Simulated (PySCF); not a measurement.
Species: Mo(N2)(CO)5, C5MoN2O5 (singlet state).
Geometry (PBE0-D3(BJ)/def2-SVP, Å), atoms numbered from 1 in this order:
```xyz
13
C5MoN2O5 angstrom
Mo     0.004   -0.004    0.013
N     -0.017   -0.019    2.144
N     -0.031   -0.025    3.251
C      0.021    0.011   -1.988
O      0.029    0.021   -3.133
C      2.056   -0.002    0.007
O      3.197   -0.001   -0.028
C     -2.047   -0.008   -0.032
O     -3.188   -0.011   -0.088
C      0.000    2.048    0.006
O     -0.003    3.189   -0.027
C      0.005   -2.056   -0.026
O      0.004   -3.197   -0.076
```

The closed-shell ground state was solved at several levels (PySCF, density fitting, gas phase). Atoms past krypton carry effective core potentials; spin–orbit coupling is left out.

| level | basis functions | HOMO (eV) | LUMO (eV) | gap (eV) | dipole (D) |
| --- | --- | --- | --- | --- | --- |
| wB97X-D/pcSseg-1 (def2-TZVP on Mo) | 244 | -8.62 | -0.45 | 8.17 | 1.70 |
| PBE0/pcSseg-1 (def2-TZVP on Mo) | 244 | -7.12 | -2.14 | 4.98 | 1.45 |

Question: What might CAM-B3LYP/def2-SVPD (289 basis functions) give for the same quantities?

Answer: HOMO -8.09 eV, LUMO -1.12 eV, gap 6.97 eV, dipole 1.63 D.

Question: Over all these levels, which gives the widest orbital gap and which the narrowest?

Answer: wB97X-D/pcSseg-1 (def2-TZVP on Mo) (range-separated hybrid) has the widest, 8.17 eV, and PBE0/pcSseg-1 (def2-TZVP on Mo) (global hybrid, 25 % exact exchange) the narrowest, 4.98 eV. The two share the basis. From the narrowest to the widest the HOMO moves by -1.50 eV and the LUMO by +1.69 eV.

Question: How far do the dipole and the HOMO energy spread over the levels?

Answer: The dipole runs from 1.45 to 1.70 D (mean 1.59 D) and the HOMO from -8.62 to -7.12 eV.

Wall-clock times with 13 atoms in the input: wB97X-D/pcSseg-1 Mo:def2-TZVP NMR shielding, 77 s; PBE0/pcSseg-1 Mo:def2-TZVP NMR shielding, 81 s; TDDFT CAM-B3LYP/def2-SVPD, 9.2 min. They ran on one thread of Arm Neoverse V1. The times give a sense of scale, and aren't a controlled comparison. The hosts were shared with other jobs, which can slow a run.
